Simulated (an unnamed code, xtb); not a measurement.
System: WCl2, net charge 0, quintet state. SMILES: [Cl][W][Cl]

Atoms: W1, Cl2, Cl3. Bonds: W1-Cl2, W1-Cl3.

Optimised bond lengths (Å) and angles (degrees) at several levels: GFN-FF with xtb; GFN1-xTB with xtb; HF/def2-TZVP with the unnamed code; PBE/def2-TZVP with the unnamed code; wB97X-V/def2-TZVP with the unnamed code.

```json
[
 {"coordinate": "W1-Cl2", "GFN-FF": "2.190", "GFN1-xTB": "2.348", "HF/def2-TZVP": "___", "PBE/def2-TZVP": "2.271", "wB97X-V/def2-TZVP": "2.274"},
 {"coordinate": "Cl2-W1-Cl3", "GFN-FF": "122.4", "GFN1-xTB": "180.0", "HF/def2-TZVP": "___", "PBE/def2-TZVP": "139.2", "wB97X-V/def2-TZVP": "141.1"}
]
```

What belongs in the gaps?


- W1-Cl2, HF/def2-TZVP: 2.332
- Cl2-W1-Cl3, HF/def2-TZVP: 157.1
